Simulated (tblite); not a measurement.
Parent: `[CH2:1]=[CH:2][PH+:3]([CH:4]=[CH2:5])[CH2:6][CH2:7][CH3:8]` (charge +1) with C1–C2–P3–C4 -121°, C2–P3–C4–C5 113°, C2–P3–C6–C7 172°, P3–C6–C7–C8 56°, [C7H14P]+.

Structures optimised with GFN2-xTB, isolated species. One conformer each, not checked by frequencies here.

```tsv
coordinate of the parent	value
C1=C2	1.326 Å
C2–P3	1.794 Å
P3–C4	1.792 Å
C4=C5	1.325 Å
P3–C6	1.819 Å
C6–C7	1.530 Å
C7–C8	1.521 Å
C1–C2–P3	122.8°
C2–P3–C4	109.9°
C2–P3–C6	108.9°
C4–P3–C6	110.6°
P3–C4–C5	123.4°
P3–C6–C7	112.9°
C6–C7–C8	111.8°
```

**Question.** How does the shared frame change in `[CH2:1]=[CH:2][P@@H+:3]([CH3:4])[CH2:5][CH2:6][CH3:7]` (charge +1) with C1–C2–P3–C4 122°, C2–P3–C5–C6 -174°, P3–C5–C6–C7 -56°, [C6H14P]+? Atoms pair as C1 = C1, C2 = C2, P3 = P3, C4 = C4, C6 = C5, C7 = C6, C8 = C7 (parent first).

**Answer.** 
```csv
parent,relative,value in the relative,change
C1=C2,C1=C2,1.326 Å,0.000
C2–P3,C2–P3,1.792 Å,-0.002
P3–C4,P3–C4,1.805 Å,+0.013
P3–C6,P3–C5,1.819 Å,0.000
C6–C7,C5–C6,1.531 Å,+0.001
C7–C8,C6–C7,1.522 Å,+0.001
C1–C2–P3,C1–C2–P3,123.0°,+0.2
C2–P3–C4,C2–P3–C4,109.9°,0.0
C2–P3–C6,C2–P3–C5,109.1°,+0.2
C4–P3–C6,C4–P3–C5,111.7°,+1.1
P3–C6–C7,P3–C5–C6,113.8°,+0.9
C6–C7–C8,C5–C6–C7,112.0°,+0.2
```

Of the parent's bonds, P3–C4 changes most (+0.013 Å). Point group C1 → C1.

All values are computed, not measured.

Of two timed runs behind this (GFN2-xTB geometry optimisation; inputs of 21 to 22 atoms), the shorter took 0.85 s of wall time and the longer 0.99 s, on one thread of Arm Neoverse V1 or Intel Xeon Platinum 8375C. The hosts were shared with other jobs, which can slow a run.
